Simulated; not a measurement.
C2H2BO, SMILES `C#C[B-]O` (charge -1, multiplicity 3).

Cartesian coordinates (Å):
SMILES: C#C[B-]O
```xyz
6

C      1.6659     0.0877    -0.4106
C      0.5185    -0.2813    -0.0033
B     -0.8012    -0.7799     0.2896
O     -2.0376    -0.1742     0.5743
H      2.5993     0.3571     0.0758
H     -1.9449     0.7907     0.5766
```
Charge -1, spin multiplicity 3.

Q: Give the natural occupations of the active orbitals, the CASSCF energy and the corrected energy for frozen-core SC-NEVPT2@CASSCF(6e,6o)/aug-cc-pVTZ // B3LYP-D3(BJ)/def2-TZVPD.

A: 
| Item | Result |
|---|---|
| natural occupations | 1.94, 1.93, 1.01, 1.00, 0.07, 0.05 |
| CASSCF energy | -176.4708 Ha |
| corrected energy | -177.0532 Ha |
